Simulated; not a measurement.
Start from `CC(C)COC(C)(C)C` and change one atom or group to get `COC(C)(C)C`.

PBE0-D4/def2-TZVP geometries, multiplicity 1. Each molecule was computed in one conformer, which needn't be the lowest.

```csv
property,`CC(C)COC(C)(C)C`
size of the dipole moment (ωB97M-V/def2-TZVPP) / D,1.04
HOMO energy (B3LYP/def2-TZVPP) / eV,-6.96
LUMO energy (ωB97M-V/def2-TZVPP) / eV,2.43
HOMO–LUMO gap (B3LYP/def2-TZVPP) / eV,7.68
LUMO energy (PBE0/def2-TZVPP) / eV,1.04
HOMO–LUMO gap (ωB97M-V/def2-TZVPP) / eV,12.03
```

**Question.** Give the same properties after the change, and the shifts. (An estimate is asked.)

**Answer.** The program gave:
```tsv
property	`COC(C)(C)C`	shift
size of the dipole moment (ωB97M-V/def2-TZVPP) / D	1.21	0.17
HOMO energy (B3LYP/def2-TZVPP) / eV	-7.01	-0.05
LUMO energy (ωB97M-V/def2-TZVPP) / eV	2.52	0.09
HOMO–LUMO gap (B3LYP/def2-TZVPP) / eV	7.80	0.12
LUMO energy (PBE0/def2-TZVPP) / eV	1.12	0.08
HOMO–LUMO gap (ωB97M-V/def2-TZVPP) / eV	12.18	0.15
```

With PBE0 the HOMO falls by 0.06 eV and the LUMO rises by 0.08 eV, so the gap widens by about 0.14 eV. PBE moves the HOMO by -0.03 eV and ωB97M-V by -0.05 eV. Dipoles are sizes alone; their direction can turn.

B3LYP here is the variant with VWN-RPA as its local correlation; programs differ in this.

Positive LUMOs are unbound, so they and the gaps depend on the basis.

Wall times of runs on species here (18 to 27 atoms): B97M-V/def2-TZVPP single point (2 runs), 3.1 to 3.3 s each; PBE0-D4/def2-TZVPP single point (2 runs), 2.1 to 8.5 s each; wB97M-V/def2-TZVPP single point (2 runs), 5.5 to 9 s each; PBE0-D4/def2-TZVP relaxation (2 runs), 8.6 to 27 s each. They ran on one NVIDIA H100 GPU, with 2 to 4 threads of AMD EPYC 7R13. The hosts and some GPUs were shared with other jobs. The program was a development build.
